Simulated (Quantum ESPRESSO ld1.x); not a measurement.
Species: Am88+. Configuration: [He] 2s2 2p3. Calculated with ld1.x of Quantum ESPRESSO 7.5: scalar-relativistic Kohn-Sham, LDA (Slater exchange, VWN5 correlation), spin-polarised, spherical densities, point nucleus; open shells are filled with parallel spins first.

Normalised radial functions P(r) = r R(r), r in bohr:

| r | 2s up | 2p up | 2p down |
|---|---|---|---|
| 0.0005815 | 0.9431 | 0.0196 | 0.0195 |
| 0.000635 | 0.9985 | 0.0225 | 0.0225 |
| 0.000699 | 1.0620 | 0.0262 | 0.0262 |
| 0.0007633 | 1.1230 | 0.0301 | 0.0301 |
| 0.0008402 | 1.1925 | 0.0351 | 0.0351 |
| 0.0009249 | 1.2651 | 0.0409 | 0.0408 |
| 0.00101 | 1.3344 | 0.0470 | 0.0470 |
| 0.001112 | 1.4127 | 0.0548 | 0.0547 |
| 0.001214 | 1.4868 | 0.0630 | 0.0629 |
| 0.001336 | 1.5700 | 0.0733 | 0.0732 |
| 0.001471 | 1.6552 | 0.0853 | 0.0852 |
| 0.001606 | 1.7348 | 0.0980 | 0.0979 |
| 0.001768 | 1.8226 | 0.1140 | 0.1139 |
| 0.001931 | 1.9034 | 0.1310 | 0.1308 |
| 0.002125 | 1.9910 | 0.1523 | 0.1521 |
| 0.002339 | 2.0771 | 0.1770 | 0.1767 |
| 0.002555 | 2.1537 | 0.2030 | 0.2028 |
| 0.002812 | 2.2333 | 0.2357 | 0.2354 |
| 0.003071 | 2.3012 | 0.2701 | 0.2697 |
| 0.00338 | 2.3680 | 0.3131 | 0.3127 |
| 0.003721 | 2.4250 | 0.3626 | 0.3621 |
| 0.004063 | 2.4666 | 0.4145 | 0.4139 |
| 0.004472 | 2.4977 | 0.4790 | 0.4783 |
| 0.004884 | 2.5107 | 0.5463 | 0.5455 |
| 0.005376 | 2.5048 | 0.6295 | 0.6286 |
| 0.005917 | 2.4744 | 0.7241 | 0.7231 |
| 0.006462 | 2.4219 | 0.8218 | 0.8206 |
| 0.007113 | 2.3342 | 0.9415 | 0.9401 |
| 0.007767 | 2.2227 | 1.0640 | 1.0624 |
| 0.00855 | 2.0636 | 1.2126 | 1.2107 |
| 0.009411 | 1.8622 | 1.3775 | 1.3753 |
| 0.01028 | 1.6380 | 1.5434 | 1.5409 |
| 0.01131 | 1.3481 | 1.7406 | 1.7378 |
| 0.01245 | 1.0101 | 1.9543 | 1.9511 |
| 0.0136 | 0.6584 | 2.1638 | 2.1601 |
| 0.01497 | 0.2308 | 2.4054 | 2.4012 |
| 0.01634 | -0.1977 | 2.6365 | 2.6317 |
| 0.01799 | -0.6989 | 2.8954 | 2.8900 |
| 0.0198 | -1.2264 | 3.1563 | 3.1503 |
| 0.02163 | -1.7226 | 3.3917 | 3.3852 |
| 0.0238 | -2.2639 | 3.6372 | 3.6302 |
| 0.02599 | -2.7458 | 3.8443 | 3.8369 |
| 0.02861 | -3.2378 | 4.0414 | 4.0338 |
| 0.0315 | -3.6745 | 4.1980 | 4.1905 |
| 0.03439 | -4.0088 | 4.2969 | 4.2898 |
| 0.03786 | -4.2835 | 4.3467 | 4.3403 |
| 0.04134 | -4.4394 | 4.3320 | 4.3267 |
| 0.04551 | -4.4939 | 4.2444 | 4.2407 |
| 0.05009 | -4.4231 | 4.0798 | 4.0779 |
| 0.0547 | -4.2501 | 3.8623 | 3.8623 |
| 0.06021 | -3.9536 | 3.5586 | 3.5606 |
| 0.06575 | -3.5987 | 3.2285 | 3.2325 |
| 0.07238 | -3.1447 | 2.8269 | 2.8326 |
| 0.07967 | -2.6509 | 2.4007 | 2.4078 |
| 0.087 | -2.1907 | 2.0067 | 2.0145 |
| 0.09576 | -1.7092 | 1.5929 | 1.6010 |
| 0.1046 | -1.3083 | 1.2441 | 1.2520 |
| 0.1151 | -0.9322 | 0.9106 | 0.9177 |
| 0.1267 | -0.6295 | 0.6348 | 0.6408 |
| 0.1384 | -0.4172 | 0.4351 | 0.4399 |
| 0.1523 | -0.2505 | 0.2724 | 0.2760 |
| 0.1663 | -0.1476 | 0.1676 | 0.1701 |
| 0.1831 | -0.0771 | 0.0922 | 0.0938 |

2s up: eigenvalue -33719 eV, 1 radial node at r = 0.0157 bohr, <r> = 0.0533 bohr, 90 % of the charge inside 0.0831 bohr. 2p up: eigenvalue -29545 eV, 0 radial nodes, <r> = 0.0496 bohr, 90 % of the charge inside 0.0809 bohr. 2p down (empty): eigenvalue -29399 eV, 0 radial nodes, <r> = 0.0497 bohr, 90 % of the charge inside 0.0811 bohr.

Time and hardware: the run behind this needed 0.7 s (wall time) on one thread (processor not recorded).
